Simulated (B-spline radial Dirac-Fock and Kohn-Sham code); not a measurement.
## Scattering functions of No²⁸⁺

System: No²⁸⁺, configuration 1s2 2s2 2p6 3s2 3p6 3d10 4s2 4p6 4d10 4f14 5s2 5p6 5d6.

Calculated with an atomic code on a B-spline grid, using Dirac-Fock orbitals of the configuration average with a finite nucleus. f₀ is the Fourier transform of the spherical electron density, S the Waller-Hartree incoherent function, and s = sin θ/λ.

| s (Å⁻¹) | f₀ | S |
| --- | --- | --- |
| 0 | 74.000 | 0.000 |
| 0.05 | 73.833 | 0.137 |
| 0.1 | 73.335 | 0.542 |
| 0.15 | 72.521 | 1.194 |
| 0.2 | 71.410 | 2.064 |
| 0.25 | 70.032 | 3.111 |
| 0.3 | 68.418 | 4.297 |
| 0.35 | 66.607 | 5.580 |
| 0.4 | 64.638 | 6.924 |
| 0.45 | 62.552 | 8.298 |
| 0.5 | 60.387 | 9.681 |
| 0.6 | 55.969 | 12.413 |
| 0.7 | 51.633 | 15.060 |
| 0.8 | 47.556 | 17.612 |
| 0.9 | 43.838 | 20.067 |
| 1 | 40.510 | 22.412 |
| 1.1 | 37.557 | 24.627 |
| 1.2 | 34.936 | 26.693 |
| 1.4 | 30.477 | 30.359 |
| 1.6 | 26.774 | 33.494 |
| 1.8 | 23.631 | 36.268 |
| 2 | 20.983 | 38.811 |
| 2.5 | 16.353 | 44.498 |
| 3 | 13.787 | 49.358 |
| 3.5 | 12.087 | 53.305 |
| 4 | 10.584 | 56.355 |
| 5 | 7.897 | 60.598 |
| 6 | 6.107 | 63.497 |

f₀ starts at the number of electrons, 74, and has fallen to half at s ≈ 1.12 Å⁻¹. The sum of ⟨r²⟩ over the electrons is 9.098 bohr².
